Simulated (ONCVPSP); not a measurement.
Pseudopotential generation for copper: ONCV, LDA (Perdew-Wang 92), scalar-relativistic.

ONCVPSP 4.0.1 input, shortened (lines: element, Z, core and valence counts, functional; n l f; lmax; l rc ep ncon nbas qcut; lloc lpopt rc5 dvloc0; l nproj debl; icmod fcfact rcfact), LDA (Perdew-Wang 92), scalar-relativistic:

```
  Cu 29.00    5    2  -001012      upf
    1    0    2.00
    2    0    2.00
    2    1    6.00
    3    0    2.00
    3    1    6.00
    3    2   10.00
    4    0    1.00
    2
    0    1.95    0.00    4    8    3.70
    1    1.70    0.42    3    8    5.00
    2    0.75    0.00    4    8   12.80
    4    1    0.50    0.00
    0    2    3.50
    1    2    2.00
    2    1    1.30
    3    3.75    1.25
```

All-electron outer shells of the reference configuration (LDA (PZ), scalar-relativistic, ld1.x):

```csv
shell,level (eV),outermost node (bohr),outermost maximum (bohr)
3p,-72.03,0.26,0.62
3d,-5.32,–,0.60
4s,-4.87,0.89,2.24
```

(1) Estimate the cutoffs (Ha) at which the residual kinetic energy of the hardest occupied pseudo-wave falls to 1 and 0.1 mHa per electron.

(2) What does a ghost test show?

(3) Which valence shell sets the plane-wave cutoff?

## Answers

(1) 394 Ha and 462 Ha.

(2) Ghosts flagged at negative energy: s at -393.3 eV, p at -33.1 eV; GHOST(+) flagged for s at 154.7 eV. A true bound ghost makes a file unfit for plane-wave use.

(3) 3d: 394 Ha for 1 mHa per electron, against 5 Ha for 4s.

Its largest configuration-test error is +18 meV (3d9 4s0). 2 of 4 tests not solved or not reliable.

The ONCVPSP run behind this took 4.3 s of wall time on one thread (processor not recorded).
